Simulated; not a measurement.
`[CH3][Al]([NH2])[Br]` + H₂O → `[CH3][Al]([NH2])[OH]` + HBr at 298.15 K and 1 bar (formal hydrolysis of the Al–Br bond).

Isolated molecules relaxed with PBE0-D4/def2-TZVP; ΔE leaves out vibrations. CCSD(T)/CBS is the MP2 limit (def2-TZVPP, def2-QZVPP) plus CCSD(T) − MP2 in def2-TZVPP, frozen cores. This one scheme is used for every species. For Br outer-core shells are correlated without core-valence functions, which leaves a few kJ/mol of doubt a bond. Scalar relativity is left out up to krypton. One conformer a species, not always the lowest.

```json
{"species": "`[CH3][Al]([NH2])[Br]`", "CCSD(T)/CBS energy (Eh)": "-2911.22635", "H − E (kJ/mol)": "185.7", "S (J/(mol·K))": "355.7"}
{"species": "H₂O", "CCSD(T)/CBS energy (Eh)": "-76.37941", "H − E (kJ/mol)": "66.4", "S (J/(mol·K))": "188.7"}
{"species": "`[CH3][Al]([NH2])[OH]`", "CCSD(T)/CBS energy (Eh)": "-413.67161", "H − E (kJ/mol)": "218.3", "S (J/(mol·K))": "345.6"}
{"species": "HBr", "CCSD(T)/CBS energy (Eh)": "-2573.91920", "H − E (kJ/mol)": "24.6", "S (J/(mol·K))": "198.6"}
```

H − E and S are ideal-gas, rigid-rotor, harmonic terms from PBE0-D4/def2-TZVP, for one conformer and one mirror image of each species. 1 Eh = 2625.50 kJ/mol, R = 8.31446 J/(mol·K).

Q: By hand: ΔE, ΔH, ΔS and ΔG.

A: ΔE = (-413.67161) + (-2573.91920) − (-2911.22635) − (-76.37941) = 0.01495 Eh = 39.3 kJ/mol. Δ(H − E) = 218.3 + 24.6 − 185.7 − 66.4 = -9.2, so ΔH = 30.1 kJ/mol. ΔS = 345.6 + 198.6 − 355.7 − 188.7 = -0.2 J/(mol·K). ΔG = 30.1 − 298.15 × (-0.2)/1000 = 30.2 kJ/mol.

Q: By hand: the equilibrium constant, and the temperature at which ΔG would vanish if ΔH and ΔS stayed fixed.

A: log₁₀ K = −ΔG/(RT ln 10) = -5.3. ΔH and −TΔS have one sign here, so there is no such temperature.

The number of gas molecules stays the same, so ΔS is small and ΔH decides. A doubt of 5 kJ/mol in ΔE shifts log₁₀ K by 0.9 here. Other conformers and mirror images would add mixing entropy, several J/(mol·K) or more a flexible species. Modes under 60 cm⁻¹, often nearly free rotors, make the harmonic entropy too high. These are equilibria of isolated gas molecules and say nothing of rates. Largest T1 diagnostic: 0.011 (customary marks: 0.02 for closed shells, 0.045 for open ones).

ΔS is within the doubt of such terms, so its sign, and with it that verdict, could turn.

Wall-clock times of runs on species here (2 to 10 atoms): PBE0-D4/def2-TZVPP single point (4 runs), 0.2 to 2.8 s each on 2 to 4 threads; CCSD(T)/def2-QZVPP single point (2 runs), 1.4 to 6.5 s each on 2 threads; PBE0-D4/def2-TZVP relaxation (4 runs), 0.8 to 21 s each on 2 to 4 threads; CCSD(T)/def2-TZVPP single point (4 runs), 0.3 to 60 s each on 2 to 4 threads; MP2/def2-QZVPP single point (2 runs), 10 to 17 s each on 2 to 4 threads; PBE0-D4/def2-TZVP vibrational analysis (4 runs), 0.8 s to 2.2 min each on 2 to 4 threads. The processor was AMD EPYC 7R13 (where recorded). Some hosts were shared, and the program was a development build.
